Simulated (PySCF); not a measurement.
These 7 structures share the formula C5H10GeO. Level of theory: PBE0-D3(BJ)/def2-SVP geometry optimisation, gas phase in PySCF 2.14.0. One conformer each; no zero-point energy, no entropy. No frequencies were run at this level. Point groups hold within 0.08 Å.

Question: Order them by energy at this level, lowest first, and give relative energies in kcal/mol.
A. `[GeH3:1][O:2][C@@:3]12[CH2:4][C@@H:5]([CH2:6]1)[CH2:7]2` with Ge1–O2–C3–C4 178°
B. `[CH2:1]=[CH:2][CH2:3]/[CH:4]=[CH:5]\[O:6][GeH3:7]` with C1–C2–C3–C4 135°, C2–C3–C4–C5 -104°, C4–C5–O6–Ge7 65°
C. `[CH3:1][O:2][C@@H:3]1[CH:4]=[CH:5][CH2:6][GeH2:7]1` with C1–O2–C3–C4 -172°, O2–C3–C4–C5 -130°, C4–C5–C6–Ge7 7°, C5–C6–Ge7–C3 -9°, O2–C3–Ge7–C6 127°
D. `[OH:1][CH2:2][C@H:3]1[CH:4]=[CH:5][CH2:6][GeH2:7]1` with H–O1–C2–C3 -178°, O1–C2–C3–C4 -66°, C2–C3–C4–C5 108°, C4–C5–C6–Ge7 11°, C5–C6–Ge7–C3 -15°, C2–C3–Ge7–C6 -105°
E. `[CH2:1]=[CH:2][CH2:3]/[CH:4]=[CH:5]/[O:6][GeH3:7]` with C1–C2–C3–C4 120°, C2–C3–C4–C5 -21°, C4–C5–O6–Ge7 0°
F. `[CH2:1]=[C:2]1[CH2:3][CH:4]([O:5][GeH3:6])[CH2:7]1` with C3–C4–O5–Ge6 179°, C1–C2–C3–C4 155°, C2–C3–C4–O5 138°, C3–C4–C7–C2 -17°, C1–C2–C7–C4 -155°
G. `[CH3:1][C:2]1=[CH:3][CH2:4][C@@H:5]1[O:6][GeH3:7]` with C4–C5–O6–Ge7 80°

Answer: D (0.0), C (10.7), F (13.3), G (13.8), E (14.1), B (15.6), A (23.7).

As drawn, the lowest has an O–H bond and a C=C bond outside aromatic rings, which the highest lacks; the highest has a four-membered ring, which the lowest lacks. Neighbours under 2.5 kcal/mol apart (C=C1CC([O][GeH3])C1 and CC1=CC[C@@H]1[O][GeH3]; CC1=CC[C@@H]1[O][GeH3] and C=CC/C=C/[O][GeH3]; C=CC/C=C/[O][GeH3] and C=CC/C=C\[O][GeH3]) can change places with a better method, another conformer or zero-point energy. C=CC/C=C/[O][GeH3] and C=CC/C=C\[O][GeH3] are stereoisomers, 1.5 kcal/mol apart in the conformers taken.

| SMILES | E (Eh) | E rel (kcal/mol) | dipole (D) | point group | A, B, C (MHz) |
| --- | --- | --- | --- | --- | --- |
| OC[C@H]1C=C[CH2][GeH2]1 | -2347.72259 | 0.0 | 1.77 | C1 | 2387, 1734, 1329 |
| CO[C@@H]1C=C[CH2][GeH2]1 | -2347.70548 | 10.7 | 0.97 | C1 | 2767, 1577, 1063 |
| C=C1CC([O][GeH3])C1 | -2347.70132 | 13.3 | 1.26 | C1 | 7301, 684.9, 645.2 |
| CC1=CC[C@@H]1[O][GeH3] | -2347.70064 | 13.8 | 0.85 | C1 | 4252, 836.6, 725.3 |
| C=CC/C=C/[O][GeH3] | -2347.70020 | 14.1 | 1.47 | C1 | 7131, 560.8, 533.1 |
| C=CC/C=C\[O][GeH3] | -2347.69776 | 15.6 | 1.19 | C1 | 2323, 1217, 847.8 |
| [GeH3][O]C12CC(C1)C2 | -2347.68487 | 23.7 | 1.19 | Cs | 5127, 932.0, 913.5 |

How do the relative energies change in single points at PBE0/pcSseg-1 (no added dispersion term) on the same geometries?

```
                  SMILES  PBE0-D3(BJ)/def2-SVP (kcal/mol)  PBE0/pcSseg-1 (kcal/mol)  shift
 OC[C@H]1C=C[CH2][GeH2]1                              0.0                       0.0    0.0
CO[C@@H]1C=C[CH2][GeH2]1                             10.7                      10.3   -0.4
     C=C1CC([O][GeH3])C1                             13.3                      12.5   -0.8
  CC1=CC[C@@H]1[O][GeH3]                             13.8                      13.1   -0.7
      C=CC/C=C/[O][GeH3]                             14.1                      12.1   -2.0
      C=CC/C=C\[O][GeH3]                             15.6                      14.1   -1.5
    [GeH3][O]C12CC(C1)C2                             23.7                      24.8   +1.1
```

Each column counts from its own lowest isomer. The lowest isomer stays, but the order above it changes; the largest shift is 2.0 kcal/mol.

As an exercise, what shares would exp(−E/RT) give at 2000 K from these electronic energies alone (no entropy, no degeneracies)?

RT = 3.974 kcal/mol: OC[C@H]1C=C[CH2][GeH2]1 84.4 %, CO[C@@H]1C=C[CH2][GeH2]1 5.7 %, C=C1CC([O][GeH3])C1 2.9 %, CC1=CC[C@@H]1[O][GeH3] 2.6 %, C=CC/C=C/[O][GeH3] 2.5 %, C=CC/C=C\[O][GeH3] 1.7 %, [GeH3][O]C12CC(C1)C2 0.2 %.

Wall time of the runs with 17 atoms in the input: PBE0/pcSseg-1 NMR shielding (7 runs), 26 to 61 s each; PBE0-D3(BJ)/def2-SVP geometry optimisation (7 runs), 69 s to 3.6 min each. They ran on one thread of various Arm Neoverse processors. The times give a sense of scale, and aren't a controlled comparison. The hosts were shared, so the times are rough.
